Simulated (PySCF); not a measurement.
**How well do the runs reproduce experiment for hexafluorobenzene?**

**What was measured.**

From NIST CCCBDB Release 22 (SRD 101), experimental polarizabilities, for the gas: mean polarisability 9.58 Å³.

How close the calculation comes is told at the end.

Hexafluorobenzene, C₆F₆.
Atom-mapped SMILES: `[F:1][c:2]1[c:3]([F:4])[c:5]([F:6])[c:7]([F:8])[c:9]([F:10])[c:11]1[F:12]`

Cartesian coordinates in Å at the PBE0-D3(BJ)/def2-SVP level; atoms count from 1:
```
atom  x, y, z in Å
F1    -0.4545    2.6402   -0.4037
C2    -0.2333    1.3548   -0.2088
C3    -1.1764    0.5804    0.4649
F4    -2.2901    1.1345    0.9037
C5    -0.9413   -0.7778    0.6733
F6    -1.8318   -1.5117    1.3122
C7     0.2366   -1.3604    0.2076
F8     0.4569   -2.6458    0.4035
C9     1.1803   -0.5860   -0.4664
F10    2.2955   -1.1372   -0.9053
C11    0.9447    0.7723   -0.6743
F12    1.8354    1.5076   -1.3114
```

Runs made with PySCF (gas phase, on this PBE0-D3(BJ)/def2-SVP geometry; no spin–orbit coupling):

| level | job | basis functions |
| --- | --- | --- |
| PBE0/def2-SVPD | 10 singlets by full TDDFT, 4 Tamm–Dancoff triplets, polarisability, density and orbital grids written | 258 |

Results beside the measurements:

**Mean polarisability.** Measured: 9.58 Å³ (NIST CCCBDB Release 22 (SRD 101), experimental polarizabilities).

```csv
level,computed (Å³),computed − measured (Å³),% (from the printed values)
PBE0/def2-SVPD,10.49,+0.91,+9
```

The computed values are static and purely electronic, with core orbitals frozen in the response (1 au = 0.148185 Å³). The table of measured values doesn't say here whether a value is static or optical, or holds a vibrational part.

No measured geometry was used, and the causes of the misses weren't examined.

Cost: the TDDFT PBE0/def2-SVPD run behind this (12 atoms in its input) needed 38 s of wall time on 2 threads of Intel Xeon Platinum 8581C, with a peak memory of 1.5 GiB. The host was shared with other jobs, which can slow a run.
